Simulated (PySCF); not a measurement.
Level of theory: ωB97X-D3(BJ)/def2-TZVP // PBE0-D3(BJ)/def2-SVP in PySCF. Isolated molecules, 0 K electronic values unless said otherwise. One relaxed conformer stands for a flexible species; it need not be the lowest. Excitations are Tamm–Dancoff values on a coarser integration grid. The basis has no diffuse functions, so Rydberg states are missing or too high.

Reference species (SMILES): `S[C@H]1C[C@@]2(B)C[C@@H]1CC2` (neutral, multiplicity 1).

```
Item                Value
---------------  --------
HOMO             -9.12 eV
S1–T1 gap (TDA)   0.48 eV
```

Changed species: `B[C@@H]1C[C@@]2(S)CC[C@@H]1C2`.

### Question
What does the change do to the HOMO and S1–T1 gap (TDA)?

### Answer
the HOMO stays essentially unchanged; the S1–T1 gap (TDA) stays essentially unchanged.
